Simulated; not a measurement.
Input (wB97X-V/def2-TZVPD):

Input:
```yaml
crystal:
  periodic: [false, false, false]
  atoms:
    - {symbol: Na, position_ang: [-0.00000000, -0.00000000, -1.06477101]}
    - {symbol: O, position_ang: [0.00000000, 0.00000000, 1.19274953]}
    - {symbol: H, position_ang: [0.00000000, 0.00000000, 2.17048488]}
basis:
  gaussian:
    orbitals: def2-TZVPD
hamiltonian:
  xc: {name: wB97X-V}
total_charge: 1
magnetization: {spin_polarized: true, initial_magnetization: 1}
output: {forces: true}
```

Output:

```
Functional definition: wB97X-V
integrals: 0.03 GiB planned
553 factors; their error is unknown
integrals: 0.07 GiB planned
228 factors; integrals over basis functions are off by at most 2.9e-5 eV
mean field: 0.39 GiB planned
mean field evaluation 1: about -6463.2313 eV, gradient 5.1e1 eV
mean field evaluation 2: about -6465.0844 eV, gradient 4.4e1 eV
mean field evaluation 4: about -6471.2714 eV, gradient 2.1e-1 eV
mean field evaluation 8: about -6471.2883 eV, gradient 2.9e-2 eV
mean field evaluation 16: about -6471.2883 eV, gradient 1.3e-5 eV
mean field -6471.28827135 eV, -237.8154575752 hartree, gradient 1.3e-5 eV, S^2 0.752469; 0 other end points of the search recorded, 0 dependent functions left out
the calculation of the forces begins
reference -6471.28826993 eV, -237.8154575233 hartree; 10, 9 occupied and 74, 75 virtual orbitals, 553 factors
Total energy: -6471.28826993 eV, -237.8154575233 hartree
Atom 0 at    -0.000000    -0.000000    -1.064771 Å, force    -0.000000     0.000000    -0.041645 eV/Å
Atom 1 at     0.000000     0.000000     1.192750 Å, force    -0.000000    -0.000000     0.092595 eV/Å
Atom 2 at     0.000000     0.000000     2.170485 Å, force     0.000000     0.000000    -0.050951 eV/Å
Dipole moment:    -0.000000     0.000000    -0.528589 e Å
```
